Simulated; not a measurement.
Sn37+, configuration [Ne] 3s2 3p1.

Calculated with a radial shooting solver on a logarithmic mesh with Libxc functionals: Dirac Kohn-Sham, PBE, spin-unpolarised, spherical densities, finite nucleus; open shells are shared between the two j in proportion to 2j + 1; Fermi nuclear charge, rms radius 4.6519 fm.

Energy parts (hartree):
part                        energy
total                  -5007.93716
kinetic                 5322.25976
electron-nucleus      -10879.01820
Hartree                  642.62461
exchange-correlation     -93.80333

Orbitals (lengths in bohr, moments of r in powers of bohr; r(max) is where P^2 peaks):
orbital,occ.,eigenvalue (hartree),<1/r>,<r>,<r^4>,r(max)
1s1/2,2,-1147.692,53.10,0.02904,3.396e-06,0.01877
2s1/2,2,-238.7903,12.51,0.1231,0.0005432,0.1054
2p1/2,2,-229.2557,12.46,0.1040,0.0003456,0.08108
2p3/2,4,-220.4969,11.61,0.1091,0.0004027,0.08550
3s1/2,2,-94.72971,5.058,0.2991,0.01513,0.2841
3p1/2,0.333333,-91.37298,4.998,0.2844,0.01323,0.2676
3p3/2,0.666667,-89.16963,4.779,0.2920,0.01458,0.2755

The highest occupied level is 3p3/2 at -2426.4 eV. The electron density at the nucleus is 1.923e+05 e/bohr^3.

The calculation behind this took 0.07 s of wall time on one thread of Arm Neoverse N1. The host was shared, so the time is rough.
